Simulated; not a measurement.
Reactions of `[F][Zr]([Cl])([Cl])[Cl]`.

Gas-phase electronic energies from the program, PBE0-D4/def2-TZVP geometries. CBS: MP2 limit from def2 TZ/QZ plus the TZ coupled-cluster correction, frozen cores. This one scheme is used for every species. DFT in def2-TZVPP. Elements past krypton have def2 core potentials. For Br, I, Zr outer-core shells are correlated without core-valence functions, which leaves a few kJ/mol of doubt a bond. Scalar relativity is left out up to krypton. Each species was taken in one conformer, which may not be the lowest.

| reaction | CCSD(T)/CBS(def2) (kJ/mol) |
| --- | --- |
| `[F][Zr]([Cl])([Cl])[Cl]` + H₂S → `[SH][Zr]([Cl])([Cl])[Cl]` + H–F | 76 |
| `[F][Zr]([Cl])([Cl])[Cl]` + H–F → `[F][Zr]([F])([Cl])[Cl]` + HCl | ? |
| `[F][Zr]([Cl])([Cl])[Cl]` + CH₃NH₂ → `C[NH][Zr]([Cl])([Cl])[Cl]` + H–F | ? |
| `[F][Zr]([Cl])([Cl])[Cl]` + HCl → zirconium tetrachloride + H–F | 10 |
| `[F][Zr]([Cl])([Cl])[Cl]` + acetylene → `C#[C][Zr]([F])([Cl])[Cl]` + HCl | ? |
| `[F][Zr]([Cl])([Cl])[Cl]` + HI → `[Cl][Zr]([Cl])([Cl])[I]` + H–F | 15 |
| `[F][Zr]([Cl])([Cl])[Cl]` + NH₃ → `[NH2][Zr]([F])([Cl])[Cl]` + HCl | 87 |
| `[F][Zr]([Cl])([Cl])[Cl]` + H₂S → `[F][Zr]([SH])([Cl])[Cl]` + HCl | 66 |
| `[F][Zr]([Cl])([Cl])[Cl]` + H₂O → `[OH][Zr]([Cl])([Cl])[Cl]` + H–F | 32 |
| `[F][Zr]([Cl])([Cl])[Cl]` + HBr → `[F][Zr]([Cl])([Cl])[Br]` + HCl | -3 |

(1) Fill in the missing values. (An estimate is asked.)

Largest T1 diagnostic: 0.017, for `[F][Zr]([SH])([Cl])[Cl]`.

Answers

(1) The program gave: `[F][Zr]([Cl])([Cl])[Cl]` + H–F → `[F][Zr]([F])([Cl])[Cl]` + HCl: -12.1 kJ/mol; `[F][Zr]([Cl])([Cl])[Cl]` + CH₃NH₂ → `C[NH][Zr]([Cl])([Cl])[Cl]` + H–F: +84.2 kJ/mol; `[F][Zr]([Cl])([Cl])[Cl]` + acetylene → `C#[C][Zr]([F])([Cl])[Cl]` + HCl: +131.5 kJ/mol.

Wall times of runs on species here (2 to 10 atoms): PBE0-D4/def2-TZVPP single point (20 runs), 0.15 to 11 s each on 2 to 4 threads, plus one NVIDIA H100 GPU for one of the runs; PBE0-D4/def2-TZVP vibrational analysis (20 runs), 0.8 s to 2.6 min each on 2 to 4 threads, plus one NVIDIA H100 GPU for one of the runs. They ran on various AMD EPYC, Arm Neoverse and Intel Xeon processors (where recorded). Some hosts and some GPUs were shared with other jobs. The program was a development build.
